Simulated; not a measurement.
**Molecular dynamics of H$_{7}$N$_{3}$Si**

input.yaml

```yaml
crystal:
  periodic: [false, false, false]
  atoms:
    - { symbol: Si, position_ang: [-0.047354, -0.055161, 0.008083] }
    - { symbol: "N", position_ang: [-0.026386, -0.150536, 1.736437] }
    - { symbol: H, position_ang: [-0.938246, -0.114889, 2.213101] }
    - { symbol: H, position_ang: [0.611046, 0.490407, 2.229193] }
    - { symbol: H, position_ang: [1.332934, -0.052871, -0.390679] }
    - { symbol: "N", position_ang: [-0.753157, 1.327066, -0.758938] }
    - { symbol: H, position_ang: [-1.746606, 1.508198, -0.558141] }
    - { symbol: H, position_ang: [-0.246708, 2.218855, -0.66831] }
    - { symbol: "N", position_ang: [-1.045345, -1.38397, -0.490322] }
    - { symbol: H, position_ang: [-0.757523, -2.301609, -0.118196] }
    - { symbol: H, position_ang: [-1.148355, -1.485491, -1.511328] }
basis:
  gaussian: { orbitals: STO-3G }
hamiltonian:
  xc: { name: BHLYP }
md:
  timestep: 2.0
  n_steps: 40
  ensemble: nvt_nose_hoover
  temperature: 1000.0
  initial_velocities: maxwell_boltzmann
  seed: 341311
```

Run as:

```bash
$ dft run input.yaml --threads 1 --pin off --max-ram 2048MiB --backend cpu --events-out ev --progress --plain --runs-dir out
```

It starts from a relaxed structure.

Output, in part (step lines, the closing report, with atoms numbered from 0):

```
md step     0: t =     0.00 fs  T =  1000.0 K  F+E_penalty+E_count = -12309.40177353 eV  E_kin = 1.163340 eV  conserved = -12308.23843354 eV  (20 SCF iters)
md step     1: t =     2.00 fs  T =   755.4 K  F+E_penalty+E_count = -12308.93755433 eV  E_kin = 0.878748 eV  conserved = -12308.05882799 eV  (23 SCF iters)
md step     2: t =     4.00 fs  T =   541.2 K  F+E_penalty+E_count = -12308.74590098 eV  E_kin = 0.629600 eV  conserved = -12308.11647790 eV  (23 SCF iters)
md step     3: t =     6.00 fs  T =   332.5 K  F+E_penalty+E_count = -12308.43209341 eV  E_kin = 0.386853 eV  conserved = -12308.04570033 eV  (23 SCF iters)
md step     4: t =     8.00 fs  T =   349.7 K  F+E_penalty+E_count = -12308.57344111 eV  E_kin = 0.406829 eV  conserved = -12308.16750792 eV  (24 SCF iters)
md step     5: t =    10.00 fs  T =   283.4 K  F+E_penalty+E_count = -12308.41275804 eV  E_kin = 0.329651 eV  conserved = -12308.08459711 eV  (24 SCF iters)
md step     6: t =    12.00 fs  T =   367.0 K  F+E_penalty+E_count = -12308.47382886 eV  E_kin = 0.426902 eV  conserved = -12308.04925166 eV  (24 SCF iters)
md step     7: t =    14.00 fs  T =   565.2 K  F+E_penalty+E_count = -12308.70857662 eV  E_kin = 0.657487 eV  conserved = -12308.05488551 eV  (24 SCF iters)
md step     8: t =    16.00 fs  T =   783.1 K  F+E_penalty+E_count = -12308.99605340 eV  E_kin = 0.911019 eV  conserved = -12308.09122527 eV  (23 SCF iters)
md step     9: t =    18.00 fs  T =   842.8 K  F+E_penalty+E_count = -12309.12728903 eV  E_kin = 0.980440 eV  conserved = -12308.15610834 eV  (23 SCF iters)
md step    10: t =    20.00 fs  T =   615.5 K  F+E_penalty+E_count = -12308.76846826 eV  E_kin = 0.716067 eV  conserved = -12308.06454444 eV  (24 SCF iters)
md step    11: t =    22.00 fs  T =   425.6 K  F+E_penalty+E_count = -12308.56014242 eV  E_kin = 0.495154 eV  conserved = -12308.07937740 eV  (24 SCF iters)
md step    12: t =    24.00 fs  T =   306.7 K  F+E_penalty+E_count = -12308.40668113 eV  E_kin = 0.356847 eV  conserved = -12308.06600034 eV  (24 SCF iters)
md step    13: t =    26.00 fs  T =   256.0 K  F+E_penalty+E_count = -12308.38807052 eV  E_kin = 0.297769 eV  conserved = -12308.10802179 eV  (24 SCF iters)
md step    14: t =    28.00 fs  T =   218.0 K  F+E_penalty+E_count = -12308.30055075 eV  E_kin = 0.253645 eV  conserved = -12308.06610615 eV  (24 SCF iters)
md step    15: t =    30.00 fs  T =   307.7 K  F+E_penalty+E_count = -12308.41686347 eV  E_kin = 0.357966 eV  conserved = -12308.07994561 eV  (23 SCF iters)
md step    16: t =    32.00 fs  T =   550.7 K  F+E_penalty+E_count = -12308.69557394 eV  E_kin = 0.640598 eV  conserved = -12308.07933007 eV  (24 SCF iters)
md step    17: t =    34.00 fs  T =   767.9 K  F+E_penalty+E_count = -12308.96173896 eV  E_kin = 0.893295 eV  conserved = -12308.09816426 eV  (22 SCF iters)
md step    18: t =    36.00 fs  T =   796.4 K  F+E_penalty+E_count = -12309.00947033 eV  E_kin = 0.926521 eV  conserved = -12308.11924803 eV  (24 SCF iters)
md step    19: t =    38.00 fs  T =   635.8 K  F+E_penalty+E_count = -12308.78776981 eV  E_kin = 0.739599 eV  conserved = -12308.09067023 eV  (25 SCF iters)
md step    20: t =    40.00 fs  T =   529.7 K  F+E_penalty+E_count = -12308.68444134 eV  E_kin = 0.616234 eV  conserved = -12308.11597403 eV  (23 SCF iters)
md step    21: t =    42.00 fs  T =   412.6 K  F+E_penalty+E_count = -12308.50731010 eV  E_kin = 0.479968 eV  conserved = -12308.07959487 eV  (24 SCF iters)
md step    22: t =    44.00 fs  T =   357.7 K  F+E_penalty+E_count = -12308.49076876 eV  E_kin = 0.416128 eV  conserved = -12308.13079120 eV  (24 SCF iters)
md step    23: t =    46.00 fs  T =   256.2 K  F+E_penalty+E_count = -12308.30870184 eV  E_kin = 0.298094 eV  conserved = -12308.07006227 eV  (25 SCF iters)
md step    24: t =    48.00 fs  T =   399.6 K  F+E_penalty+E_count = -12308.53532755 eV  E_kin = 0.464835 eV  conserved = -12308.13373116 eV  (24 SCF iters)
md step    25: t =    50.00 fs  T =   607.3 K  F+E_penalty+E_count = -12308.70851372 eV  E_kin = 0.706550 eV  conserved = -12308.07131529 eV  (22 SCF iters)
md step    26: t =    52.00 fs  T =   837.1 K  F+E_penalty+E_count = -12309.03290126 eV  E_kin = 0.973890 eV  conserved = -12308.13742725 eV  (24 SCF iters)
md step    27: t =    54.00 fs  T =   815.7 K  F+E_penalty+E_count = -12308.95089052 eV  E_kin = 0.948951 eV  conserved = -12308.09091661 eV  (24 SCF iters)
md step    28: t =    56.00 fs  T =   754.3 K  F+E_penalty+E_count = -12308.92013353 eV  E_kin = 0.877462 eV  conserved = -12308.14185878 eV  (24 SCF iters)
md step    29: t =    58.00 fs  T =   589.4 K  F+E_penalty+E_count = -12308.62661374 eV  E_kin = 0.685678 eV  conserved = -12308.04905170 eV  (23 SCF iters)
md step    30: t =    60.00 fs  T =   516.3 K  F+E_penalty+E_count = -12308.54983445 eV  E_kin = 0.600685 eV  conserved = -12308.06484187 eV  (25 SCF iters)
md step    31: t =    62.00 fs  T =   358.1 K  F+E_penalty+E_count = -12308.32671112 eV  E_kin = 0.416599 eV  conserved = -12308.03200840 eV  (24 SCF iters)
md step    32: t =    64.00 fs  T =   313.3 K  F+E_penalty+E_count = -12308.33382058 eV  E_kin = 0.364434 eV  conserved = -12308.09625619 eV  (24 SCF iters)
md step    33: t =    66.00 fs  T =   370.6 K  F+E_penalty+E_count = -12308.33439533 eV  E_kin = 0.431138 eV  conserved = -12308.03541876 eV  (24 SCF iters)
md step    34: t =    68.00 fs  T =   627.6 K  F+E_penalty+E_count = -12308.58864170 eV  E_kin = 0.730123 eV  conserved = -12307.99869562 eV  (24 SCF iters)
md step    35: t =    70.00 fs  T =   816.8 K  F+E_penalty+E_count = -12308.80415510 eV  E_kin = 0.950269 eV  conserved = -12308.00590285 eV  (25 SCF iters)
md step    36: t =    72.00 fs  T =   837.1 K  F+E_penalty+E_count = -12308.87076822 eV  E_kin = 0.973884 eV  conserved = -12308.06259882 eV  (21 SCF iters)
md step    37: t =    74.00 fs  T =   751.1 K  F+E_penalty+E_count = -12308.71851975 eV  E_kin = 0.873744 eV  conserved = -12308.02374583 eV  (24 SCF iters)
md step    38: t =    76.00 fs  T =   677.8 K  F+E_penalty+E_count = -12308.53110563 eV  E_kin = 0.788538 eV  conserved = -12307.93358954 eV  (24 SCF iters)
md step    39: t =    78.00 fs  T =   557.6 K  F+E_penalty+E_count = -12308.40300016 eV  E_kin = 0.648649 eV  conserved = -12307.95593455 eV  (25 SCF iters)
md step    40: t =    80.00 fs  T =   372.1 K  F+E_penalty+E_count = -12308.21248961 eV  E_kin = 0.432857 eV  conserved = -12307.98931289 eV  (22 SCF iters)
Total energy: -12308.21262889 eV, -452.3184713054 hartree
Atom 0 at    -0.047843    -0.013187    -0.026996 Å, force     0.810742    -3.595965     4.899991 eV/Å
Atom 1 at    -0.034246    -0.167438     1.803353 Å, force    -1.548477    -0.369897    -1.131249 eV/Å
Atom 2 at    -0.801111    -0.379447     2.499009 Å, force     0.344273     0.276285    -1.782886 eV/Å
Atom 3 at     0.650725     0.333951     2.357865 Å, force     0.925760     0.541853    -0.159103 eV/Å
Atom 4 at     1.337435    -0.222267    -0.135091 Å, force     0.971339     0.557580    -1.046247 eV/Å
Atom 5 at    -0.768693     1.244656    -0.789604 Å, force     2.510092     3.045969    -2.518248 eV/Å
Atom 6 at    -1.595070     1.416789    -0.296916 Å, force    -3.074157     1.353753     0.923069 eV/Å
Atom 7 at    -0.239181     2.136766    -0.955907 Å, force    -0.839143    -0.850393     0.299665 eV/Å
Atom 8 at    -1.036324    -1.321690    -0.510061 Å, force    -0.928269     1.783521    -1.885255 eV/Å
Atom 9 at    -0.790656    -2.124346    -0.016340 Å, force     0.438506    -3.201599     1.363623 eV/Å
Atom 10 at    -1.242236    -1.553736    -1.509026 Å, force     0.389334     0.458893     1.036641 eV/Å
Dipole moment:     0.134992     0.271708     0.017403 e Å
```

The run went to its last step. The conserved energy wandered by up to 27.7 meV per atom (net 22.6 meV per atom), which is poor conservation. The mean temperature of the second half is 44 % below the set value. A step of 2 fs is long for free X–H stretches (periods near 10 fs) and can bias their spread and the temperature. A run of 0.08 ps of so small a system gives no equilibrium averages. Limits of this set-up: minimal basis.

The same pairs are bonded in the first frame and the last. Pairs count as bonded within 1.25 times the sum of covalent radii (0.12 Å more for H–H).

Last frame:

```xyz
11
Properties=species:S:1:pos:R:3
Si -0.048 -0.013 -0.027
N -0.034 -0.167 1.803
H -0.801 -0.379 2.499
H 0.651 0.334 2.358
H 1.337 -0.222 -0.135
N -0.769 1.245 -0.790
H -1.595 1.417 -0.297
H -0.239 2.137 -0.956
N -1.036 -1.322 -0.510
H -0.791 -2.124 -0.016
H -1.242 -1.554 -1.509
```

The run took 76 s on 1 thread of Arm Neoverse V1, on a shared host, peak memory 0.079 GiB.
